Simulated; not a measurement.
The numbers below are computed, except where a source is named.
Os IV, 73 electrons, occupied as [Kr] 4d10 4f14 5s1 5p6 5d5 6d1 (not the ground configuration).

Code: a radial shooting solver on a logarithmic mesh with Libxc functionals. Model: non-relativistic Kohn-Sham, AM05, spin-polarised, spherical densities, point nucleus; open shells are filled with parallel spins first (spin-orbit coupling, left out, can overturn this in heavy ions); relativity is left out, which matters for an element this heavy.

Energy parts (eV):
total: -443036.92
kinetic: 442892.84
electron-nucleus: -1052359.82
Hartree: 174904.07
exchange-correlation: -8474.01

Orbitals (lengths in bohr, moments of r in powers of bohr; <r^-3> diverges for s and p1/2; r(max) is where P^2 peaks; r(90%) holds 90 % of the orbital's charge):
orbital,occ.,eigenvalue (eV),r(max),<r^4>,r(90%),<r^-3>
1s up,1,-67399.52,0.01323,7.108e-07,0.0354,-
1s down,1,-67399.36,0.01323,7.108e-07,0.0354,-
2s up,1,-11185.46,0.07201,0.0001153,0.129,-
2s down,1,-11184.95,0.07201,0.0001153,0.129,-
2p up,3,-10738.76,0.05586,0.00007239,0.115,15420
2p down,3,-10738.34,0.05586,0.00007239,0.115,15420
3s up,1,-2612.588,0.1974,0.003986,0.311,-
3s down,1,-2612.296,0.1974,0.003985,0.311,-
3p up,3,-2403.729,0.1858,0.003542,0.303,3322
3p down,3,-2403.435,0.1858,0.003541,0.303,3322
3d up,5,-2013.633,0.1463,0.002386,0.275,588.5
3d down,5,-2013.251,0.1463,0.002386,0.275,588.5
4s up,1,-568.1145,0.4426,0.09191,0.678,-
4s down,1,-567.5965,0.4427,0.09164,0.677,-
4p up,3,-479.7639,0.4427,0.1005,0.694,767.6
4p down,3,-479.2086,0.4427,0.1001,0.694,767.8
4d up,5,-317.9913,0.4372,0.1247,0.734,118.6
4d down,5,-317.3202,0.4373,0.1235,0.733,118.8
5s up,1,-115.0625,0.9981,2.563,1.56,-
5s down,0,-110.5872,0.9926,2.526,1.55,-
4f up,7,-104.1619,0.3988,0.2709,0.878,24.01
4f down,7,-103.1488,0.3985,0.2568,0.867,24.24
5p up,3,-87.8021,1.063,3.678,1.71,125.6
5p down,3,-83.0978,1.057,3.668,1.70,128.2
5d up,5,-45.0557,1.274,10.48,2.22,12.67
5d down,0,-40.2920,1.270,11.61,2.28,12.50
6s up,0,-32.1952,2.311,72.44,3.60,-
6s down,0,-29.5658,2.377,82.27,3.72,-
6p up,0,-25.3469,2.635,126.1,4.14,20.73
6d up,1,-15.9507,3.664,410.6,5.55,1.916
5f up,0,-13.4249,2.946,303.7,5.23,0.4090

The highest occupied level is 6d up at -15.951 eV. The configuration is held as typed, so some empty levels lie below it. Virial ratio -V/T = 2.00033. The electron density at the nucleus is 3.14e+05 e/bohr^3. The spin density at the nucleus is 153.5 e/bohr^3 (1s 0.3, 2s -0.2, 3s -0.2, 4s 0.1, 5s 153.6). Spin moment in Bohr magnetons: 7. Summed over all electrons, <r^2> = 51.27 bohr^2, which gives a Langevin (diamagnetic) susceptibility term of -40.6 x 10^-6 cm^3/mol. The density falls to 0.001 e/bohr^3 at r = 4.58 bohr.

Run time: the run behind this needed 0.2 s on one thread (processor not recorded).
